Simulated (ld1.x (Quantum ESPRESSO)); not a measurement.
## protactinium (Pa) PAW: all-electron and pseudo phase curves

Pa (Z = 91), PAW, made with ld1.x (Quantum ESPRESSO) 7.5 (PBE, scalar-relativistic). Core [Xe] 4f14, reference 5d10 5f2 6s2 6p6 6d1 7s0 7p0 (charge +2). Waves: 6s (bound): rcut 1.90, rcutus 2.40 bohr; 7s (bound, empty): rcut 1.90, rcutus 2.40 bohr; 6p (bound): rcut 2.35, rcutus 2.50 bohr; 7p (bound, empty): rcut 2.35, rcutus 2.50 bohr; 5d (bound): rcut 1.20, rcutus 1.25 bohr; 6d (bound): rcut 1.20, rcutus 1.25 bohr; 5f (bound): rcut 1.10, rcutus 1.45 bohr; 5f channel at -0.3 Ry: rcut 1.10, rcutus 1.45 bohr. Local part: all-electron potential smoothed inside 1.90 bohr (lloc = -1). Core correction: a·sin(br)/r model core, default radius (ld1.x builds one for every PAW set, though the input has nlcc=.false.). Augmentation charge: PSQ, inside the norm-conserving radii.

The phase is arctan(r·u′/u) with u = r·R(r), unwrapped; energies in Ry, scanned from -10 to 5 Ry. A pole is an energy at which the radial function vanishes at the test radius. The pseudo phase is shifted by a multiple of π to meet the all-electron one at the reference energy, and phase errors are pseudo minus all-electron; the curves can meet again beyond the range given. Levels narrower than the energy grid can be missing from the lists of poles.

Question: For each channel, where are the poles, and over which energies does the pseudopotential scatter like the atom?

Answer:

```json
{"channel": "s", "radius (bohr)": "2.71", "reference energy (Ry)": "-1.08", "poles, all-electron": "-4.11, 3.39", "poles, pseudo": "-4.11, 2.10, 4.23", "unbroken range about the reference energy with phases within 0.05 rad": "below 1.6", "phase error 1 Ry above the reference energy (rad)": "-0.034"}
{"channel": "p", "radius (bohr)": "2.71", "reference energy (Ry)": "-0.73", "poles, all-electron": "-2.02", "poles, pseudo": "-2.02", "unbroken range about the reference energy with phases within 0.05 rad": "the whole range", "phase error 1 Ry above the reference energy (rad)": "+0.001"}
{"channel": "d", "radius (bohr)": "2.71", "reference energy (Ry)": "-1.03", "poles, all-electron": "-7.78, 0.67", "poles, pseudo": "-7.78, 0.67", "unbroken range about the reference energy with phases within 0.05 rad": "the whole range", "phase error 1 Ry above the reference energy (rad)": "+0.000"}
{"channel": "f", "radius (bohr)": "2.71", "reference energy (Ry)": "-1.11", "poles, all-electron": "-0.86, 4.38", "poles, pseudo": "-0.86, 4.39", "unbroken range about the reference energy with phases within 0.05 rad": "the whole range", "phase error 1 Ry above the reference energy (rad)": "-0.000"}
```

The ghost test of this file was not conclusive. Its overlap operator is not positive definite in a basis up to 400 Ry (lowest eigenvalue s -0.0049), so the file is unfit for use: the generalised eigenproblem breaks down once the basis is large enough, and its test numbers describe a broken file.

Phases in the p channel:

```json
{"E (Ry)": "-10.00", "all-electron": "1.439", "pseudo": "1.439"}
{"E (Ry)": "-9.52", "all-electron": "1.434", "pseudo": "1.434"}
{"E (Ry)": "-9.04", "all-electron": "1.429", "pseudo": "1.429"}
{"E (Ry)": "-8.56", "all-electron": "1.424", "pseudo": "1.424"}
{"E (Ry)": "-8.08", "all-electron": "1.418", "pseudo": "1.418"}
{"E (Ry)": "-7.60", "all-electron": "1.411", "pseudo": "1.411"}
{"E (Ry)": "-7.12", "all-electron": "1.402", "pseudo": "1.403"}
{"E (Ry)": "-6.64", "all-electron": "1.393", "pseudo": "1.393"}
{"E (Ry)": "-6.16", "all-electron": "1.381", "pseudo": "1.381"}
{"E (Ry)": "-5.68", "all-electron": "1.366", "pseudo": "1.366"}
{"E (Ry)": "-5.20", "all-electron": "1.346", "pseudo": "1.346"}
{"E (Ry)": "-4.72", "all-electron": "1.319", "pseudo": "1.319"}
{"E (Ry)": "-4.24", "all-electron": "1.275", "pseudo": "1.275"}
{"E (Ry)": "-3.76", "all-electron": "1.191", "pseudo": "1.191"}
{"E (Ry)": "-3.28", "all-electron": "0.940", "pseudo": "0.941"}
{"E (Ry)": "-2.80", "all-electron": "-0.648", "pseudo": "-0.648"}
{"E (Ry)": "-2.32", "all-electron": "-1.454", "pseudo": "-1.454"}
{"E (Ry)": "-1.84", "all-electron": "-1.613", "pseudo": "-1.613"}
{"E (Ry)": "-1.36", "all-electron": "-1.693", "pseudo": "-1.692"}
{"E (Ry)": "-0.88", "all-electron": "-1.755", "pseudo": "-1.755"}
{"E (Ry)": "-0.40", "all-electron": "-1.821", "pseudo": "-1.821"}
{"E (Ry)": "0.08", "all-electron": "-1.911", "pseudo": "-1.911"}
{"E (Ry)": "0.56", "all-electron": "-2.064", "pseudo": "-2.062"}
{"E (Ry)": "1.04", "all-electron": "-2.403", "pseudo": "-2.393"}
{"E (Ry)": "1.52", "all-electron": "-3.237", "pseudo": "-3.195"}
{"E (Ry)": "2.00", "all-electron": "-4.027", "pseudo": "-3.992"}
{"E (Ry)": "2.48", "all-electron": "-4.339", "pseudo": "-4.317"}
{"E (Ry)": "2.96", "all-electron": "-4.479", "pseudo": "-4.462"}
{"E (Ry)": "3.44", "all-electron": "-4.558", "pseudo": "-4.543"}
{"E (Ry)": "3.92", "all-electron": "-4.609", "pseudo": "-4.595"}
{"E (Ry)": "4.40", "all-electron": "-4.646", "pseudo": "-4.633"}
{"E (Ry)": "4.88", "all-electron": "-4.675", "pseudo": "-4.664"}
```

Time and hardware: the run behind this took 3.9 s (wall time) on one thread (processor not recorded).
